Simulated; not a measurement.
Isoelectronic series with 6 electrons, all held in the configuration [He] 2s2 2p2, which need not be the ground one along the series. Calculated with a radial shooting solver on a logarithmic mesh with Libxc functionals: scalar-relativistic Kohn-Sham, PBE, spin-polarised, spherical densities, finite nucleus; open shells are filled with parallel spins first (spin-orbit coupling, left out, can overturn this in heavy ions); Fermi nuclear charge, rms radius of each element as measured or else 0.836 A^(1/3) + 0.57 fm. Total energies (hartree) and orbital eigenvalues (eV) (* marks an orbital that is empty in some or all of the ions):

ion,E (hartree),2p down*,2p up,2s down
C,-37.81029,-3.6080,-6.0954,-11.8820
Si8+,-252.11698,-316.7416,-328.2248,-352.9759
Ti16+,-661.33900,-1069.583,-1090.010,-1137.924
Zn24+,-1269.70566,-2265.002,-2294.420,-2376.539
Sr32+,-2083.78859,-3910.072,-3948.553,-4086.874
Pd40+,-3112.79716,-6014.646,-6062.286,-6294.912
Xe48+,-4369.12018,-8591.341,-8648.263,-9036.234
Sm56+,-5869.1150,-11655.66,-11722.01,-12358.62
Yb64+,-7634.3486,-15226.15,-15302.12,-16326.10
Pt72+,-9693.4804,-19324.67,-19410.48,-21025.18
Rn80+,-12084.6107,-23976.68,-24072.60,-26573.62

Cost: 11 timed runs behind this took 0.08 s of wall time each, on one thread (processor not recorded).
